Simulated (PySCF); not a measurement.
Computed with PBE-D3(BJ)/def2-TZVP // B3LYP-D3(BJ)/def2-SVP (PySCF 2.14.0). Gas-phase values, no solvent. Excitations are Tamm–Dancoff values on a coarser integration grid. The basis has no diffuse functions, so Rydberg states are missing or too high.

Reference species: [Al(H)3(NH3)] (neutral, multiplicity 1).

- S1 excitation (TDA) = 5.00 eV
- HOMO = -6.15 eV
- S1 oscillator strength = 0.002

After one change: the S1 excitation (TDA) increases by 0.74 eV; the HOMO rises by 0.05 eV; the S1 oscillator strength hardly moves.

Problem. Which change was made? The new species is one of these.
(A) [Al(H)3(H2O)]
(B) [Al(H)3(N(CH3)3)]
(C) [Al(H)3(pyridine)]
(D) [Al(H)3(CO)]

Solution. B, [Al(H)3(N(CH3)3)]
